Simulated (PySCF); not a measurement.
Cost against size for one kind of job: delta-SCF UKS SCAN, pcX-2 on the ionised atom, pcseg-1 elsewhere, spin-free X2C (PySCF 2.14.0). Hardware: Arm Neoverse V2, one thread (shared host). The host was shared with other jobs, so the times are rough. Peak memory is the resident size of the whole Python process, interpreter and libraries included.

| species (SMILES) | atoms | electrons | basis functions | SCF cycles | core holes | wall time | peak memory |
| --- | --- | --- | --- | --- | --- | --- | --- |
| C=C(C)BC | 14 | 38 | 146 | 90 | 5 | ? | ? |
| CBC1CC1 | 14 | 38 | 146 | 65 | 4 | 23 s | 0.50 GiB |
| B1CCCC1 | 14 | 38 | 146 | 47 | 3 | 22 s | 0.52 GiB |
| B/C(C)=C\C | 14 | 38 | 146 | 91 | 5 | ? | ? |
| BNC(C)C | 15 | 40 | 151 | 66 | 4 | 34 s | 0.57 GiB |
| OB(O)[Si@H]1CC[SiH2]O1 | 17 | 78 | 207 | 143 | 9 | 84 s | 0.84 GiB |
| CC[Si@@H]1CC[SiH2]O1 | 19 | 72 | 208 | 138 | 9 | ? | ? |

**Question.** Estimate the withheld figures.

**Answer.** `C=C(C)BC`: 32 s, 0.54 GiB; `B/C(C)=C\C`: 34 s, 0.52 GiB; `CC[Si@@H]1CC[SiH2]O1`: 84 s, 0.85 GiB.
